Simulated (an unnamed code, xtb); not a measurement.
One start relaxed at several levels (xtb for GFN2-xTB, else the unnamed code in def2-TZVP with def2 ECPs; the unnamed code runs restricted): [ReO(OH)4]+, start shape: trigonal bipyramidal.

```xyz
10

Re     0.2474    -0.1507     0.0323
O      0.9511     1.3411     1.6026
H      1.1242     0.9628     2.4789
O     -0.4564    -1.6426    -1.5379
H     -0.6295    -1.2643    -2.4142
O      0.1272     1.5247    -1.5055
H      0.3772     2.4021    -1.1762
O     -1.5653    -0.6486     1.3178
H     -2.1633    -1.3141     0.9430
O      1.9871    -1.2105     0.2594
```
Charge +1, spin multiplicity 1.

Bonds are judged by distance (1.2 times the sum of covalent radii, 1.32 for bridging hydrogen, 1.5 where pieces are held stiffly; atoms across a flat four-ring of two O, N, S or halogen bridges, and doubly bridged s-block atoms, are not joined).

```csv
level,first stationary point,lowering from it (kcal/mol),final structure,point group,O–Re bonds (Å),O–H bonds (Å),lowest mode (cm⁻¹),"rough cost (core-s, shared machine)"
GFN2-xTB,minimum,0.0,"same bonds, square pyramidal",C4v,1.686 to 1.766,0.961,58,-
PBE0-D3(BJ),minimum,0.0,(withheld),(withheld),(withheld),(withheld),81,800
```

Task: Estimate the withheld PBE0-D3(BJ) entries.

Result: 
- PBE0-D3(BJ), final structure: same bonds, five-coordinate with largest angles of 161° and 131°
- PBE0-D3(BJ), point group: C1
- PBE0-D3(BJ), O–Re bonds (Å): 1.659 to 1.875
- PBE0-D3(BJ), O–H bonds (Å): 0.968 to 0.969

Spin–orbit coupling is left out, which matters for heavy atoms.
GFN2-xTB: Another start of this set ends 19.6 kcal/mol lower at this level (a different isomer, [Re(OOH)(OH)3]+, with one Re–O bond broken and an O–O bond formed; square planar; Cs).
PBE0-D3(BJ): Another start of this set ends 2.31 kcal/mol lower at this level (square pyramidal; that end against this one: sorted bond angles differing by up to 18°; H–O–Re–O torsions 6/9/18/33/43/47° against 6/8/10/22/27/78°; C1).
